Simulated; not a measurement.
The input (input.yaml):

```yaml
crystal:
  periodic: [false, false, false]
  atoms:
    - { symbol: Si, position_ang: [0.0, 0.0, 0.0] }
    - { symbol: H, position_ang: [0.0, 0.0, 1.81] }
    - { symbol: "N", position_ang: [1.7163, 0.0, -0.6061] }
    - { symbol: H, position_ang: [2.2145, -0.918, -0.7868] }
    - { symbol: H, position_ang: [2.2175, 0.918, -0.7783] }
    - { symbol: H, position_ang: [-0.6877, 1.1914, -0.4862] }
    - { symbol: "N", position_ang: [-0.8572, -1.4851, -0.6061] }
    - { symbol: H, position_ang: [-1.3922, -2.1014, 0.0704] }
    - { symbol: H, position_ang: [-0.8219, -1.7344, -1.6357] }
    - { symbol: O, position_ang: [-1.879, 0.0, 0.6243] }
    - { symbol: H, position_ang: [-2.4241, -0.6297, 0.053] }
    - { symbol: H, position_ang: [-0.9605, 0.0, 1.7351] }
basis:
  gaussian: { orbitals: "6-31G*" }
hamiltonian:
  xc: b3lyp
  dispersion: d4
relax:
  f_tol: 0.15
  max_steps: 25
  restrain:
    - { distance: [0, 9], at: 1.68, k: 30.0 }
    - { distance: [11, 1], at: 0.66, k: 30.0 }
    - { distance: [0, 1], at: 2.66, k: 30.0 }
    - { distance: [11, 9], at: 2.21, k: 30.0 }
```

Launched with:

```bash
$ dft run input.yaml --threads 1 --pin off --max-ram 2048MiB --backend cpu --events-out ev --progress --plain --runs-dir out
```

Hardware: 1 thread of Arm Neoverse V2, with other jobs on the host.

Task: Roughly how long does this run take, and how much memory?

Result: 62 s, with a peak of 0.16 GiB, for 18 ionic steps.
